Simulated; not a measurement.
A set of 12 reactions (redistribution), with CCSD(T)/CBS values in kJ/mol:

```csv
reaction,ΔE
`F[CH2][GaH][SnH3]` + `CC(F)[SiH3]` → `[CH3][GaH][CH2]F` + `F[CH]([SiH3])[SnH3]`,60.0
`[NH2][Al]([Cl])[CH2][SiH3]` + `FC1BO1` → `[SiH3][CH2][AlH][Cl]` + `NB1OC1F`,-2.3
`C[O][Sc]([F])[F]` + `[Cl][Hf]([Cl])([Cl])[Cl]` → `[F][Sc]([F])[Cl]` + `C[O][Hf]([Cl])([Cl])[Cl]`,-29.2
`F[Si](F)(Cl)[NH][GeH2][Cl]` + `F[SiH2]Cl` → `[F][GeH2][Cl]` + `F[Si](F)(Cl)N[SiH2]Cl`,39.2
`B[SiH](N)P` + `[SiH3]Cl` → `B[SiH](N)Cl` + `[SiH3]P`,-2.2
`C=N[SiH2][GeH3]` + `[BH2][GaH][CH3]` → `B[SiH2][GeH3]` + `C=[N][GaH][CH3]`,-2.6
`C[Si](O)(F)Cl` + `CNBCBr` → `O[Si](F)(Cl)Br` + `CCBNC`,-74.9
`[NH2][Al]([OH])[Br]` + `C[SiH](O)O[SiH3]` → `[NH2][AlH][OH]` + `C[Si](O)(Br)O[SiH3]`,46.3
`C=[C](S)[AlH][OH]` + `O=[CH][SnH3]` → `C=[C]([AlH2])S` + `O=[CH][SnH2][OH]`,119.5
`CBCC(O)=S` + `BCO` → `CBCO` + `BCC(O)=S`,5.6
`[OH][GeH]([OH])[O][SiH3]` + `[CH3][MgH]` → `[OH][GeH2][O][SiH3]` + `[CH3][Mg][OH]`,-79.6
`FB(Cl)O[SiH3]` + `[CH3][Mg-]1[O]C(C(F)(F)F)=CC(C(F)(F)F)=[O+]1` → `F[B-]1(Cl)OC(C(F)(F)F)=CC(C(F)(F)F)=[O+]1` + `[CH3][Mg][O][SiH3]`,103.7
```

Isolated molecules relaxed with PBE0-D4/def2-TZVP; ΔE leaves out vibrations. CCSD(T)/CBS adds triple-zeta CCSD(T) − MP2 to the extrapolated MP2 energy (def2 sets, frozen cores). This one scheme is used for every species. DFT in def2-TZVPP. B3LYP here is the variant with VWN-RPA as its local correlation; programs differ in this. Elements past krypton have def2 core potentials. For Br, Ga, Ge, Hf, Mg, Sc, Sn outer-core shells are correlated without core-valence functions, which leaves a few kJ/mol of doubt a bond. Scalar relativity is left out up to krypton. Each species was taken in one conformer, which may not be the lowest. Close contacts that the SMILES don't draw, and that count in the energies: Cl···B 2.18 Å in `B[SiH](N)Cl`; O···B 1.68 Å in `BCO`.

(1) Give the mean, mean absolute and largest difference (level minus CCSD(T)/CBS, kJ/mol) for: PBE-D4, r2SCAN-D4, PBE0-D4, B3LYP-D4, ωB97X-V, B2PLYP, r2SCAN, PBE0, B3LYP, CCSD/def2-TZVPP, HF/def2-QZVPP, MP2/def2-QZVPP, SCS-MP2/def2-QZVPP, CCSD/CBS(def2). (Estimate.)

The largest T1 diagnostic in the set is 0.016, for `C[O][Sc]([F])[F]` (customary mark 0.02).

CCSD(T)/CBS is a level of theory with its own doubt, and the functionals carry their triple-zeta basis error, so these figures describe this set and don't rank the functionals.

Results:

(1) Computed: 
```json
{"level": "PBE-D4", "mean": "-1.5", "mean absolute": "6.0", "largest": "-13.2"}
{"level": "r2SCAN-D4", "mean": "-0.4", "mean absolute": "4.1", "largest": "-8.7"}
{"level": "PBE0-D4", "mean": "-0.6", "mean absolute": "5.0", "largest": "-13.3"}
{"level": "B3LYP-D4", "mean": "-0.1", "mean absolute": "5.4", "largest": "8.8"}
{"level": "ωB97X-V", "mean": "-1.1", "mean absolute": "3.9", "largest": "11.0"}
{"level": "B2PLYP", "mean": "0.3", "mean absolute": "4.3", "largest": "7.4"}
{"level": "r2SCAN", "mean": "-0.3", "mean absolute": "4.1", "largest": "-9.0"}
{"level": "PBE0", "mean": "-0.6", "mean absolute": "5.1", "largest": "-14.8"}
{"level": "B3LYP", "mean": "0.0", "mean absolute": "6.8", "largest": "15.1"}
{"level": "CCSD/def2-TZVPP", "mean": "1.0", "mean absolute": "4.1", "largest": "10.1"}
{"level": "HF/def2-QZVPP", "mean": "1.0", "mean absolute": "14.2", "largest": "33.3"}
{"level": "MP2/def2-QZVPP", "mean": "-0.1", "mean absolute": "2.2", "largest": "5.2"}
{"level": "SCS-MP2/def2-QZVPP", "mean": "0.0", "mean absolute": "1.5", "largest": "2.7"}
{"level": "CCSD/CBS(def2)", "mean": "0.1", "mean absolute": "2.4", "largest": "-5.5"}
```

Wall times of runs on species here (4 to 19 atoms): PBE-D4/def2-TZVPP single point (48 runs), 0.55 to 17 s each on 2 to 11 threads, plus one NVIDIA H100 GPU for 6 of the runs; B3LYP-D4/def2-TZVPP single point (48 runs), 0.7 to 23 s each on 2 to 11 threads, plus one NVIDIA H100 GPU for 6 of the runs; wB97X-V/def2-TZVPP single point (48 runs), 1.8 to 27 s each on 2 to 11 threads, plus one NVIDIA H100 GPU for 6 of the runs; MP2/def2-QZVPP single point (40 runs), 3.4 to 47 s each on 2 to 11 threads, plus one NVIDIA H100 GPU for 7 of the runs; PBE0-D4/def2-TZVP relaxation (48 runs), 2.3 s to 4.9 min each on 2 to 11 threads, plus one NVIDIA H100 GPU for 8 of the runs; PBE0-D4/def2-TZVP vibrational analysis (32 runs), 11 s to 6.5 min each on 2 to 4 threads, plus one NVIDIA H100 GPU for one of the runs. They ran on various AMD EPYC, Arm Neoverse and Intel Xeon processors (where recorded). Some hosts and some GPUs were shared, and the program was a development build.
